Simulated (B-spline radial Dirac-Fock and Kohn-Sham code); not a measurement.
## X-ray scattering factor of Cm⁸⁶⁺

System: curium as Cm⁸⁶⁺, configuration 1s2 2s2 2p6.

Model: relativistic Hartree-Fock (Dirac-Fock) wave functions, averaged over the configuration. Program: a radial finite-basis atomic code. f₀ is the Fourier transform of the spherical electron density, S the Waller-Hartree incoherent function, and s = sin θ/λ.

| s (Å⁻¹) | f₀ | S |
| --- | --- | --- |
| 0 | 10.000 | 0.000 |
| 0.05 | 10.000 | 0.001 |
| 0.1 | 9.998 | 0.002 |
| 0.15 | 9.996 | 0.005 |
| 0.2 | 9.993 | 0.009 |
| 0.25 | 9.989 | 0.014 |
| 0.3 | 9.984 | 0.020 |
| 0.35 | 9.978 | 0.027 |
| 0.4 | 9.971 | 0.035 |
| 0.45 | 9.963 | 0.044 |
| 0.5 | 9.954 | 0.054 |
| 0.6 | 9.935 | 0.078 |
| 0.7 | 9.911 | 0.106 |
| 0.8 | 9.884 | 0.138 |
| 0.9 | 9.854 | 0.174 |
| 1 | 9.820 | 0.214 |
| 1.1 | 9.782 | 0.258 |
| 1.2 | 9.742 | 0.306 |
| 1.4 | 9.651 | 0.413 |
| 1.6 | 9.547 | 0.534 |
| 1.8 | 9.432 | 0.667 |
| 2 | 9.306 | 0.813 |
| 2.5 | 8.945 | 1.223 |
| 3 | 8.531 | 1.683 |
| 3.5 | 8.078 | 2.175 |
| 4 | 7.597 | 2.684 |
| 5 | 6.604 | 3.696 |
| 6 | 5.641 | 4.635 |

f₀ starts at the number of electrons, 10. The sum of ⟨r²⟩ over the electrons is 0.02479 bohr².

Values without a named source are computed, but for edge energies of neutral atoms, which are taken from tables.
